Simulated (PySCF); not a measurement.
C4H10O, charge -1, doublet, at the geometry of the source list (a state made from the parent by changing its charge; the spin is typed, not shown lowest) (in this run its highest filled SCF level lies above zero, so its values depend strongly on the basis, on diffuse functions most of all), with bond 7-1 at 1.3 times its length. Base run: HF/STO-3G in PySCF.

PySCF was given this input:
```python
from pyscf import gto, scf

mol = gto.Mole()
mol.atom = '''
    C    -0.181300   -1.371700   -0.419200
    C    -0.102800    0.013400    0.233700
    C    -0.602900    1.082400   -0.745100
    C     1.330500    0.317200    0.667300
    O    -0.884300    0.036800    1.421200
    H     0.455500   -1.412800   -1.298400
    H     0.241330   -2.360350    0.497950
    H    -1.203700   -1.594500   -0.721700
    H    -0.576400    2.060000   -0.270400
    H     0.022900    1.105700   -1.632800
    H    -1.627600    0.873000   -1.049400
    H     1.996100    0.317600   -0.190600
    H     1.662900   -0.432400    1.379600
    H     1.367200    1.288900    1.151000
    H    -1.799800   -0.151300    1.188400
'''
mol.basis = 'sto-3g'
mol.charge = -1
mol.spin = 1
mol.verbose = 4
mol.build()

mf = scf.UHF(mol)
mf.kernel()
mf.analyze()
```

Each row names what was changed in the base input (with any setting that the change needs).

| change | ΔE vs base (µEh) | SCF cycles | <S^2> |
|---|---|---|---|
| base | 0.0 | 12 | 0.753 |
| conv_tol_grad = 1e-3 | 0.0 | 12 | 0.753 |
| level_shift = 1.0 (with mf.max_cycle = 100) | 0.0 | 29 | 0.753 |
| init_guess = sap | 0.0 | 11 | 0.753 |
| conv_tol_grad = 1e-7 | 0.0 | 16 | 0.753 |
| diis = off; damp = 0.6 (with mf.diis_start_cycle = 200; with mf.max_cycle = 150) | 0.0 | 51 | 0.753 |
| init_guess = mod_huckel | 0.0 | 16 | 0.753 |
| init_guess = huckel | 0.0 | 14 | 0.753 |
| conv_tol = 1e-4 | 4.8 | 6 | 0.753 |
| conv_tol = 1e-12 | 0.0 | 15 | 0.753 |
| conv_tol = 1e-11 | 0.0 | 14 | 0.753 |
| init_guess = atom | 0.0 | 12 | 0.753 |
| solver = newton; init_guess = 1e | 0.0 | - | 0.753 |

Open shells are given as the SCF converged; they aren't shown to be the lowest states, and a large step between rows can be another state.
